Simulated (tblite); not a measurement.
2-furaldehyde, C5H4O2.
Bonds: O1–C2 (double), C2–C3, C3–C4 (aromatic), C4–C5 (aromatic), C5–C6 (aromatic), C6–O7 (aromatic), C3–O7 (aromatic). Hydrogens: H8 on C2; H9 on C4; H10 on C5; H11 on C6.

Computed with GFN2-xTB (tblite), gas phase: Langevin dynamics at 600 K from the optimised GFN2-xTB geometry, time step 0.5 fs, friction 0.01 fs⁻¹, 2000 steps. The instantaneous temperature is 2·E(kin)/(3Nk) with all 3N coordinates.

```json
{"t (fs)": "0", "T (K)": "526", "E(pot) above start (eV)": "0.000", "O1=C2 (Å)": "1.206", "C2–C3 (Å)": "1.447", "C3–C4 (Å)": "1.380", "C4–C5 (Å)": "1.405", "C5–C6 (Å)": "1.368", "C2–H8 (Å)": "1.107", "O1–C2–C3–C4 (°)": "0"}
{"t (fs)": "25", "T (K)": "349", "E(pot) above start (eV)": "0.503", "O1=C2 (Å)": "1.219", "C2–C3 (Å)": "1.414", "C3–C4 (Å)": "1.374", "C4–C5 (Å)": "1.382", "C5–C6 (Å)": "1.352", "C2–H8 (Å)": "1.143", "O1–C2–C3–C4 (°)": "6"}
{"t (fs)": "50", "T (K)": "457", "E(pot) above start (eV)": "0.445", "O1=C2 (Å)": "1.224", "C2–C3 (Å)": "1.449", "C3–C4 (Å)": "1.363", "C4–C5 (Å)": "1.437", "C5–C6 (Å)": "1.356", "C2–H8 (Å)": "1.123", "O1–C2–C3–C4 (°)": "-1"}
{"t (fs)": "75", "T (K)": "302", "E(pot) above start (eV)": "0.275", "O1=C2 (Å)": "1.170", "C2–C3 (Å)": "1.491", "C3–C4 (Å)": "1.368", "C4–C5 (Å)": "1.412", "C5–C6 (Å)": "1.363", "C2–H8 (Å)": "1.086", "O1–C2–C3–C4 (°)": "-20"}
{"t (fs)": "100", "T (K)": "313", "E(pot) above start (eV)": "0.273", "O1=C2 (Å)": "1.190", "C2–C3 (Å)": "1.463", "C3–C4 (Å)": "1.379", "C4–C5 (Å)": "1.424", "C5–C6 (Å)": "1.375", "C2–H8 (Å)": "1.137", "O1–C2–C3–C4 (°)": "4"}
{"t (fs)": "125", "T (K)": "283", "E(pot) above start (eV)": "0.318", "O1=C2 (Å)": "1.228", "C2–C3 (Å)": "1.455", "C3–C4 (Å)": "1.385", "C4–C5 (Å)": "1.464", "C5–C6 (Å)": "1.388", "C2–H8 (Å)": "1.174", "O1–C2–C3–C4 (°)": "10"}
{"t (fs)": "150", "T (K)": "356", "E(pot) above start (eV)": "0.336", "O1=C2 (Å)": "1.213", "C2–C3 (Å)": "1.418", "C3–C4 (Å)": "1.375", "C4–C5 (Å)": "1.406", "C5–C6 (Å)": "1.413", "C2–H8 (Å)": "1.173", "O1–C2–C3–C4 (°)": "8"}
{"t (fs)": "175", "T (K)": "436", "E(pot) above start (eV)": "0.334", "O1=C2 (Å)": "1.183", "C2–C3 (Å)": "1.479", "C3–C4 (Å)": "1.405", "C4–C5 (Å)": "1.440", "C5–C6 (Å)": "1.385", "C2–H8 (Å)": "1.142", "O1–C2–C3–C4 (°)": "-5"}
{"t (fs)": "200", "T (K)": "509", "E(pot) above start (eV)": "0.381", "O1=C2 (Å)": "1.224", "C2–C3 (Å)": "1.431", "C3–C4 (Å)": "1.380", "C4–C5 (Å)": "1.432", "C5–C6 (Å)": "1.386", "C2–H8 (Å)": "1.194", "O1–C2–C3–C4 (°)": "6"}
{"t (fs)": "225", "T (K)": "428", "E(pot) above start (eV)": "0.577", "O1=C2 (Å)": "1.207", "C2–C3 (Å)": "1.418", "C3–C4 (Å)": "1.390", "C4–C5 (Å)": "1.444", "C5–C6 (Å)": "1.348", "C2–H8 (Å)": "1.189", "O1–C2–C3–C4 (°)": "12"}
{"t (fs)": "250", "T (K)": "509", "E(pot) above start (eV)": "0.608", "O1=C2 (Å)": "1.168", "C2–C3 (Å)": "1.478", "C3–C4 (Å)": "1.386", "C4–C5 (Å)": "1.408", "C5–C6 (Å)": "1.377", "C2–H8 (Å)": "1.201", "O1–C2–C3–C4 (°)": "1"}
{"t (fs)": "275", "T (K)": "560", "E(pot) above start (eV)": "0.481", "O1=C2 (Å)": "1.240", "C2–C3 (Å)": "1.462", "C3–C4 (Å)": "1.328", "C4–C5 (Å)": "1.439", "C5–C6 (Å)": "1.381", "C2–H8 (Å)": "1.182", "O1–C2–C3–C4 (°)": "15"}
{"t (fs)": "300", "T (K)": "638", "E(pot) above start (eV)": "0.320", "O1=C2 (Å)": "1.227", "C2–C3 (Å)": "1.461", "C3–C4 (Å)": "1.346", "C4–C5 (Å)": "1.409", "C5–C6 (Å)": "1.388", "C2–H8 (Å)": "1.194", "O1–C2–C3–C4 (°)": "-3"}
{"t (fs)": "325", "T (K)": "468", "E(pot) above start (eV)": "0.529", "O1=C2 (Å)": "1.169", "C2–C3 (Å)": "1.428", "C3–C4 (Å)": "1.419", "C4–C5 (Å)": "1.373", "C5–C6 (Å)": "1.395", "C2–H8 (Å)": "1.160", "O1–C2–C3–C4 (°)": "-17"}
{"t (fs)": "350", "T (K)": "490", "E(pot) above start (eV)": "0.564", "O1=C2 (Å)": "1.226", "C2–C3 (Å)": "1.397", "C3–C4 (Å)": "1.426", "C4–C5 (Å)": "1.363", "C5–C6 (Å)": "1.332", "C2–H8 (Å)": "1.120", "O1–C2–C3–C4 (°)": "4"}
{"t (fs)": "375", "T (K)": "629", "E(pot) above start (eV)": "0.433", "O1=C2 (Å)": "1.221", "C2–C3 (Å)": "1.421", "C3–C4 (Å)": "1.432", "C4–C5 (Å)": "1.374", "C5–C6 (Å)": "1.345", "C2–H8 (Å)": "1.092", "O1–C2–C3–C4 (°)": "16"}
{"t (fs)": "400", "T (K)": "642", "E(pot) above start (eV)": "0.510", "O1=C2 (Å)": "1.180", "C2–C3 (Å)": "1.484", "C3–C4 (Å)": "1.427", "C4–C5 (Å)": "1.379", "C5–C6 (Å)": "1.378", "C2–H8 (Å)": "1.054", "O1–C2–C3–C4 (°)": "4"}
{"t (fs)": "425", "T (K)": "526", "E(pot) above start (eV)": "0.453", "O1=C2 (Å)": "1.212", "C2–C3 (Å)": "1.433", "C3–C4 (Å)": "1.393", "C4–C5 (Å)": "1.393", "C5–C6 (Å)": "1.418", "C2–H8 (Å)": "1.081", "O1–C2–C3–C4 (°)": "9"}
{"t (fs)": "450", "T (K)": "522", "E(pot) above start (eV)": "0.748", "O1=C2 (Å)": "1.209", "C2–C3 (Å)": "1.445", "C3–C4 (Å)": "1.352", "C4–C5 (Å)": "1.408", "C5–C6 (Å)": "1.447", "C2–H8 (Å)": "1.107", "O1–C2–C3–C4 (°)": "-20"}
{"t (fs)": "475", "T (K)": "667", "E(pot) above start (eV)": "0.607", "O1=C2 (Å)": "1.200", "C2–C3 (Å)": "1.427", "C3–C4 (Å)": "1.340", "C4–C5 (Å)": "1.413", "C5–C6 (Å)": "1.422", "C2–H8 (Å)": "1.070", "O1–C2–C3–C4 (°)": "-5"}
{"t (fs)": "500", "T (K)": "642", "E(pot) above start (eV)": "0.790", "O1=C2 (Å)": "1.192", "C2–C3 (Å)": "1.450", "C3–C4 (Å)": "1.361", "C4–C5 (Å)": "1.440", "C5–C6 (Å)": "1.360", "C2–H8 (Å)": "1.106", "O1–C2–C3–C4 (°)": "-14"}
{"t (fs)": "525", "T (K)": "648", "E(pot) above start (eV)": "0.970", "O1=C2 (Å)": "1.203", "C2–C3 (Å)": "1.411", "C3–C4 (Å)": "1.390", "C4–C5 (Å)": "1.449", "C5–C6 (Å)": "1.355", "C2–H8 (Å)": "1.204", "O1–C2–C3–C4 (°)": "-3"}
{"t (fs)": "550", "T (K)": "574", "E(pot) above start (eV)": "0.760", "O1=C2 (Å)": "1.227", "C2–C3 (Å)": "1.411", "C3–C4 (Å)": "1.423", "C4–C5 (Å)": "1.423", "C5–C6 (Å)": "1.325", "C2–H8 (Å)": "1.149", "O1–C2–C3–C4 (°)": "-7"}
{"t (fs)": "575", "T (K)": "575", "E(pot) above start (eV)": "0.413", "O1=C2 (Å)": "1.204", "C2–C3 (Å)": "1.450", "C3–C4 (Å)": "1.398", "C4–C5 (Å)": "1.407", "C5–C6 (Å)": "1.342", "C2–H8 (Å)": "1.149", "O1–C2–C3–C4 (°)": "-8"}
{"t (fs)": "600", "T (K)": "444", "E(pot) above start (eV)": "0.463", "O1=C2 (Å)": "1.177", "C2–C3 (Å)": "1.527", "C3–C4 (Å)": "1.362", "C4–C5 (Å)": "1.459", "C5–C6 (Å)": "1.365", "C2–H8 (Å)": "1.123", "O1–C2–C3–C4 (°)": "9"}
{"t (fs)": "625", "T (K)": "522", "E(pot) above start (eV)": "0.563", "O1=C2 (Å)": "1.240", "C2–C3 (Å)": "1.482", "C3–C4 (Å)": "1.305", "C4–C5 (Å)": "1.422", "C5–C6 (Å)": "1.378", "C2–H8 (Å)": "1.113", "O1–C2–C3–C4 (°)": "-2"}
{"t (fs)": "650", "T (K)": "472", "E(pot) above start (eV)": "0.771", "O1=C2 (Å)": "1.217", "C2–C3 (Å)": "1.542", "C3–C4 (Å)": "1.344", "C4–C5 (Å)": "1.413", "C5–C6 (Å)": "1.376", "C2–H8 (Å)": "1.066", "O1–C2–C3–C4 (°)": "-15"}
{"t (fs)": "675", "T (K)": "663", "E(pot) above start (eV)": "0.522", "O1=C2 (Å)": "1.198", "C2–C3 (Å)": "1.415", "C3–C4 (Å)": "1.363", "C4–C5 (Å)": "1.395", "C5–C6 (Å)": "1.327", "C2–H8 (Å)": "1.120", "O1–C2–C3–C4 (°)": "-10"}
{"t (fs)": "700", "T (K)": "524", "E(pot) above start (eV)": "0.698", "O1=C2 (Å)": "1.232", "C2–C3 (Å)": "1.493", "C3–C4 (Å)": "1.412", "C4–C5 (Å)": "1.384", "C5–C6 (Å)": "1.317", "C2–H8 (Å)": "1.083", "O1–C2–C3–C4 (°)": "21"}
{"t (fs)": "725", "T (K)": "671", "E(pot) above start (eV)": "0.523", "O1=C2 (Å)": "1.196", "C2–C3 (Å)": "1.448", "C3–C4 (Å)": "1.398", "C4–C5 (Å)": "1.373", "C5–C6 (Å)": "1.348", "C2–H8 (Å)": "1.075", "O1–C2–C3–C4 (°)": "19"}
{"t (fs)": "750", "T (K)": "528", "E(pot) above start (eV)": "0.561", "O1=C2 (Å)": "1.188", "C2–C3 (Å)": "1.463", "C3–C4 (Å)": "1.378", "C4–C5 (Å)": "1.395", "C5–C6 (Å)": "1.345", "C2–H8 (Å)": "1.092", "O1–C2–C3–C4 (°)": "5"}
{"t (fs)": "775", "T (K)": "539", "E(pot) above start (eV)": "0.635", "O1=C2 (Å)": "1.214", "C2–C3 (Å)": "1.406", "C3–C4 (Å)": "1.347", "C4–C5 (Å)": "1.400", "C5–C6 (Å)": "1.370", "C2–H8 (Å)": "1.053", "O1–C2–C3–C4 (°)": "14"}
{"t (fs)": "800", "T (K)": "661", "E(pot) above start (eV)": "0.510", "O1=C2 (Å)": "1.204", "C2–C3 (Å)": "1.463", "C3–C4 (Å)": "1.373", "C4–C5 (Å)": "1.394", "C5–C6 (Å)": "1.377", "C2–H8 (Å)": "1.059", "O1–C2–C3–C4 (°)": "4"}
{"t (fs)": "825", "T (K)": "421", "E(pot) above start (eV)": "0.485", "O1=C2 (Å)": "1.199", "C2–C3 (Å)": "1.444", "C3–C4 (Å)": "1.357", "C4–C5 (Å)": "1.379", "C5–C6 (Å)": "1.348", "C2–H8 (Å)": "1.040", "O1–C2–C3–C4 (°)": "-11"}
{"t (fs)": "850", "T (K)": "398", "E(pot) above start (eV)": "0.659", "O1=C2 (Å)": "1.228", "C2–C3 (Å)": "1.375", "C3–C4 (Å)": "1.347", "C4–C5 (Å)": "1.383", "C5–C6 (Å)": "1.387", "C2–H8 (Å)": "1.049", "O1–C2–C3–C4 (°)": "7"}
{"t (fs)": "875", "T (K)": "558", "E(pot) above start (eV)": "0.656", "O1=C2 (Å)": "1.162", "C2–C3 (Å)": "1.521", "C3–C4 (Å)": "1.369", "C4–C5 (Å)": "1.430", "C5–C6 (Å)": "1.383", "C2–H8 (Å)": "1.050", "O1–C2–C3–C4 (°)": "-1"}
{"t (fs)": "900", "T (K)": "362", "E(pot) above start (eV)": "0.445", "O1=C2 (Å)": "1.199", "C2–C3 (Å)": "1.444", "C3–C4 (Å)": "1.379", "C4–C5 (Å)": "1.427", "C5–C6 (Å)": "1.374", "C2–H8 (Å)": "1.051", "O1–C2–C3–C4 (°)": "-16"}
{"t (fs)": "925", "T (K)": "339", "E(pot) above start (eV)": "0.581", "O1=C2 (Å)": "1.245", "C2–C3 (Å)": "1.415", "C3–C4 (Å)": "1.409", "C4–C5 (Å)": "1.419", "C5–C6 (Å)": "1.335", "C2–H8 (Å)": "1.073", "O1–C2–C3–C4 (°)": "-13"}
{"t (fs)": "950", "T (K)": "468", "E(pot) above start (eV)": "0.507", "O1=C2 (Å)": "1.215", "C2–C3 (Å)": "1.397", "C3–C4 (Å)": "1.416", "C4–C5 (Å)": "1.425", "C5–C6 (Å)": "1.368", "C2–H8 (Å)": "1.125", "O1–C2–C3–C4 (°)": "-18"}
{"t (fs)": "975", "T (K)": "467", "E(pot) above start (eV)": "0.638", "O1=C2 (Å)": "1.160", "C2–C3 (Å)": "1.432", "C3–C4 (Å)": "1.360", "C4–C5 (Å)": "1.439", "C5–C6 (Å)": "1.408", "C2–H8 (Å)": "1.114", "O1–C2–C3–C4 (°)": "-8"}
{"t (fs)": "1000", "T (K)": "366", "E(pot) above start (eV)": "0.507", "O1=C2 (Å)": "1.242", "C2–C3 (Å)": "1.430", "C3–C4 (Å)": "1.345", "C4–C5 (Å)": "1.434", "C5–C6 (Å)": "1.398", "C2–H8 (Å)": "1.103", "O1–C2–C3–C4 (°)": "9"}
```

Question: From 500 fs on, how do temperature and potential energy compare with equipartition?

Answer: The mean temperature of these 21 frames is 516 K against the target 600 K, and the mean potential energy 0.60 eV against 27 × kT/2 = 0.70 eV for 27 classical harmonic modes. For 11 atoms in a canonical ensemble the temperature itself scatters by T·√(2/(3N)) = 148 K; here its standard deviation is 103 K. The whole run lasts only 10 friction times of 100 fs, so these averages carry a wide statistical error.

Question: What are the kinetic and total energies of the listed frame with the highest potential energy?

Answer: The one at 525 fs, 0.970 eV above the start. Its kinetic energy is 3NkT/2 = 0.922 eV at 648 K, so the sum is 1.89 eV; over the listed frames the sum runs from 0.70 to 1.89 eV, since the thermostat adds and removes energy.

Question: How much do the listed bonds fluctuate from 500 fs on?

Answer: 
```csv
bond,at the start (Å),mean (Å),standard deviation (Å)
O1=C2,1.206,1.207,0.023
C2–C3,1.447,1.448,0.043
C3–C4,1.380,1.373,0.029
C4–C5,1.405,1.414,0.024
C5–C6,1.368,1.361,0.024
C2–H8,1.107,1.095,0.041
```

The motion is classical and holds no zero-point motion.

What follows is the cost of the whole dynamics run. Hardware: AMD EPYC, one thread, no GPU, shared host with 64 logical CPUs at a one-minute load of 59. Cost: 26 s, 0.18 GiB resident at most.
